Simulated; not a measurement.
Reactions of BH7N2Si, SMILES `NB[SiH2]N`.

Computed with an electronic-structure code on PBE0-D4/def2-TZVP structures; ΔE is electronic, products minus reactants. CCSD(T)/CBS adds triple-zeta CCSD(T) − MP2 to the extrapolated MP2 energy (def2 sets, frozen cores). This one scheme is used for every species. Functionals use def2-TZVPP. For Br outer-core shells are correlated without core-valence functions, which leaves a few kJ/mol of doubt a bond. Scalar relativity is left out up to krypton. Each species was taken in one conformer, which may not be the lowest.

| reaction | PBE0-D4 (kcal/mol) | B2PLYP (kcal/mol) | ωB97X-V (kcal/mol) | CCSD(T)/CBS(def2) (kcal/mol) |
| --- | --- | --- | --- | --- |
| `NB[SiH2]N` + `CNCN` → `NCN[SiH2]N` + `CBN` | -37.3 | -39.8 | -38.0 | -39.5 |
| `NB[SiH2]N` + CH₄ → `C[SiH2]BN` + NH₃ | 9.4 | 11.1 | 10.3 | 10.2 |
| `NB[SiH2]N` → `NBN` + `[SiH2]` | 41.4 | 36.9 | 41.0 | 38.9 |
| `NB[SiH2]N` + H₂O → `NB[SiH2]O` + NH₃ | -10.1 | -11.6 | -11.1 | -10.3 |
| `NB[SiH2]N` + `BO` → `BO[SiH2]N` + `BN` | -28.6 | -33.2 | -31.6 | -32.1 |
| `NB[SiH2]N` + `C=CBr` → `NBBr` + `C=C[SiH2]N` | -38.0 | -39.2 | -38.7 | -39.8 |
| `NB[SiH2]N` + H–F → `N[SiH2]BF` + NH₃ | 2.5 | 0.4 | 0.2 | 2.1 |
| `NB[SiH2]N` + `FC1C=N1` → `B[SiH2]N` + `NC1=NC1F` | 31.9 | 33.7 | 32.4 | 35.6 |
| `NB[SiH2]N` + H₂ → `B[SiH2]N` + NH₃ | 30.4 | 29.6 | 29.1 | 29.3 |
| `NB[SiH2]N` + `C=CCBr` → `NBCBr` + `C=C[SiH2]N` | -16.0 | -17.0 | -16.9 | -17.3 |

Largest T1 diagnostic: 0.014, for `[SiH2]`.

Wall-clock times of runs on species here (2 to 14 atoms): PBE0-D4/def2-TZVPP single point (25 runs), 0.05 to 6.5 s each; wB97X-V/def2-TZVPP single point (25 runs), 0.15 to 18 s each; CCSD(T)/def2-TZVPP single point (25 runs), 0.1 s to 10 min each; PBE0-D4/def2-TZVP vibrational analysis (24 runs), 0.15 s to 5.3 min each. They ran on 2 to 4 threads of various AMD EPYC, Arm Neoverse and Intel Xeon processors (where recorded). Some hosts were shared, and the program was a development build.
